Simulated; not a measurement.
The numbers below are computed, except where a source is named.
Cf86+, configuration [Ne] 3s2 (the NIST ground configuration).

Level of theory: scalar-relativistic Kohn-Sham, PBE, spin-polarised, spherical densities, point nucleus (a radial shooting solver on a logarithmic mesh with Libxc functionals).

Energy parts (hartree):
total: -22068.0175
kinetic: 28704.5761
electron-nucleus: -51924.0265
Hartree: 1365.2660
exchange-correlation: -213.8331

Orbitals (lengths in bohr, moments of r in powers of bohr; <r^-3> diverges for s and p1/2; r(90%) holds 90 % of the orbital's charge):
orbital,occ.,eigenvalue (hartree),<r^-3>,r(90%)
1s,2,-5322.807,-,0.0231
2s,2,-1271.625,-,0.0803
2p,6,-1090.102,64380,0.0794
3s,2,-517.4954,-,0.183

The highest occupied level is 3s at -14081.8 eV. The density falls to 0.001 e/bohr^3 at r = 0.38 bohr. For comparison, the ionisation energy in NIST's Atomic Spectra Database is 14080 eV (theoretical). In exact Kohn-Sham theory the highest level is minus the ionisation energy, but local and semilocal functionals leave it too shallow, through self-interaction and a potential that decays too fast; potentials with the right tail come closer.

Beside tabulated values, note that scalar-relativistic runs lack spin-orbit coupling.

The calculation behind this took 0.12 s of wall time on one thread (processor not recorded).
